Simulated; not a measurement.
Se II, 33 electrons, occupied as [Ar] 3d10 4s2 4p3.

Calculated with a radial shooting solver on a logarithmic mesh with Libxc functionals: Dirac Kohn-Sham, HCTH/407, spin-unpolarised, spherical densities, finite nucleus; open shells fill j = l - 1/2 first; Fermi nuclear charge, rms radius 4.14 fm.

Energy parts (hartree):
| part | energy |
|---|---|
| total | -2431.32030 |
| kinetic | 2489.23244 |
| electron-nucleus | -5858.04801 |
| Hartree | 1026.85090 |
| exchange-correlation | -89.35563 |

Orbitals (lengths in bohr, moments of r in powers of bohr; r(max) is where P^2 peaks; r(90%) holds 90 % of the orbital's charge):
orbital  occ.  eigenvalue (hartree)   r(max)  r(90%)     <r^2>       <r^4>
1s1/2       2             -459.5870  0.02882  0.0789  0.002619  0.00001767
2s1/2       2             -59.51450   0.1646   0.303   0.04521    0.003542
2p1/2       2             -53.48410   0.1295   0.276   0.03483    0.002449
2p3/2       4             -51.94878   0.1327   0.281   0.03628    0.002637
3s1/2       2              -8.27582   0.5023   0.855    0.3784      0.2285
3p1/2       2              -6.20342   0.4943   0.889    0.3963      0.2681
3p3/2       4              -5.98680   0.5029   0.905    0.4106      0.2876
3d3/2       4              -2.40512   0.4500    1.03    0.4856      0.5277
3d5/2       6              -2.37181   0.4527    1.04    0.4923      0.5425
4s1/2       2              -0.99176    1.493    2.58     3.462       19.10
4p1/2       2              -0.58124    1.725    3.18     5.079       43.96
4p3/2       1              -0.56491    1.756    3.24     5.264       47.19
5s1/2       0              -0.20087    4.277    6.77     24.95       924.5

The highest occupied level is 4p3/2 at -15.372 eV. Summed over all electrons, <r^2> = 30.74 bohr^2, which gives a Langevin (diamagnetic) susceptibility term of -24.3 x 10^-6 cm^3/mol.

The calculation behind this took 0.16 s of wall time on one thread (processor not recorded).
